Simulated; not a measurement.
Kinetic energies: the exact non-interacting value of the Kohn-Sham orbitals and orbital-free approximations, as 100 (|E| - |E exact|)/|E exact|, negative where the magnitude is too small. Species: Ca+ [Ar] 4s1; O+ [He] 2s2 2p3; Cn [Rn] 5f14 6d10 7s2. Calculated with a radial shooting solver on a logarithmic mesh with Libxc functionals: non-relativistic Kohn-Sham, PBE, spin-polarised, spherical densities, point nucleus. Every spin shell is full or empty, so the densities are truly spherical. Functionals are evaluated on that one density, not self-consistently.

| functional | Ca+ | O+ | Cn |
|---|---|---|---|
| exact (hartree) | 676.466 | 74.3334 | 40936.4 |
| Thomas-Fermi | -6.94 | -8.93 | -4.13 |
| von Weizsacker | -43.31 | -21.34 | -68.40 |
| TF + vW | +49.75 | +69.73 | +27.46 |
| TF + vW/9 | -0.64 | -0.19 | -0.62 |
| TF + vW/5 | +4.40 | +6.80 | +2.19 |
| APBEK | +0.20 | +0.21 | +0.05 |
| Thakkar | -0.20 | +0.18 | -0.86 |
| Pearson | -1.40 | -2.98 | -0.74 |
| LKT | +27.96 | +43.37 | +14.03 |
| PG1 | +22.46 | +36.59 | +10.90 |
| DePristo-Kress | +0.02 | -0.61 | -0.20 |
| Ernzerhof | -0.11 | +1.20 | -0.45 |

Run times: 3 timed runs behind this took 0.16 to 0.54 s of wall time each, on one thread (processor not recorded).
